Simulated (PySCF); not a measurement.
# 17O chemical shifts

Computed data (PySCF): structure optimised with GFN2-xTB, shieldings: GIAO PBE0/pcSseg-1. One averaged value for each set of equivalent atoms, one conformer, isolated molecule, relativity neglected.

Shieldings were converted by a linear fit to measured shifts: 17O: δ = 266.70 − 0.911σ (rms 10.7 ppm, 155 shifts, 12.2 ppm with the 3 outliers that the fit left out vs liquid water, solution or neat liquid). A few per cent of atoms miss by over 2 rms, more outside the fitted compound classes.

Question: Give the 17O shifts of `O=C1CSC=C1[SiH3]`, `C/C(=C/C=O)[SiH2]O[SiH2][SiH3]`, `C=C(OC=O)[SiH2]C([SiH3])[SiH3]`, `C/C(=C\C(=O)O)[SiH]([SiH3])[SiH3]`, `C#C[Si@@]([SiH3])(OC)O[SiH2]C`, `O=C(O)[C@@H]([SiH3])[Si@H]1C[C@@H]1[SiH3]`, `C=C(CO[Si@@H](N)O)N(C)C`.

Answer: 
```
                                                                 compound                 environment  δ (ppm)
                                                         O=C1CSC=C1[SiH3]               ketone oxygen    503.3
         [CH3:1]/[C:2](=[CH:3]/[CH:4]=[O:5])[SiH2:6][O:7][SiH2:8][SiH3:9]         O5: aldehyde oxygen    479.4
         [CH3:1]/[C:2](=[CH:3]/[CH:4]=[O:5])[SiH2:6][O:7][SiH2:8][SiH3:9]   O7: oxygen bonded to 2 Si     -8.7
         [CH2:1]=[C:2]([O:3][CH:4]=[O:5])[SiH2:6][CH:7]([SiH3:8])[SiH3:9]   O5: ester carbonyl oxygen    346.6
         [CH2:1]=[C:2]([O:3][CH:4]=[O:5])[SiH2:6][CH:7]([SiH3:8])[SiH3:9]     O3: ester alkoxy oxygen    211.8
      [CH3:1]/[C:2](=[CH:3]\[C:4](=[O:5])[OH:6])[SiH:7]([SiH3:8])[SiH3:9]         O5: carbonyl oxygen    353.5
      [CH3:1]/[C:2](=[CH:3]\[C:4](=[O:5])[OH:6])[SiH:7]([SiH3:8])[SiH3:9]    O6: acid hydroxyl oxygen    163.3
         [CH:1]#[C:2][Si@@:3]([SiH3:4])([O:5][CH3:6])[O:7][SiH2:8][CH3:9]   O7: oxygen bonded to 2 Si     26.3
         [CH:1]#[C:2][Si@@:3]([SiH3:4])([O:5][CH3:6])[O:7][SiH2:8][CH3:9]  O5: oxygen bonded to C, Si     -3.3
   [O:1]=[C:2]([OH:3])[C@@H:4]([SiH3:5])[Si@H:6]1[CH2:7][C@@H:8]1[SiH3:9]         O1: carbonyl oxygen    359.3
   [O:1]=[C:2]([OH:3])[C@@H:4]([SiH3:5])[Si@H:6]1[CH2:7][C@@H:8]1[SiH3:9]    O3: acid hydroxyl oxygen    155.2
[CH2:1]=[C:2]([CH2:3][O:4][Si@@H:5]([NH2:6])[OH:7])[N:8]([CH3:9])[CH3:10]  O7: oxygen bonded to Si, H     14.9
[CH2:1]=[C:2]([CH2:3][O:4][Si@@H:5]([NH2:6])[OH:7])[N:8]([CH3:9])[CH3:10]  O4: oxygen bonded to C, Si     12.4
```

In solution the two oxygens of a carboxylic acid give one averaged line by proton exchange, and hydrogen bonding shields acid and N–H amide carbonyl oxygens by tens of ppm; neither is in these numbers.

Cost: 7 timed runs behind this (PBE0/pcSseg-1 NMR shielding; inputs of 13 to 24 atoms) took 19 s to 2.1 min of wall time each (median 1.7 min), on one thread of Arm Neoverse N1 or Arm Neoverse V2. The hosts were shared with other jobs, which can slow a run.
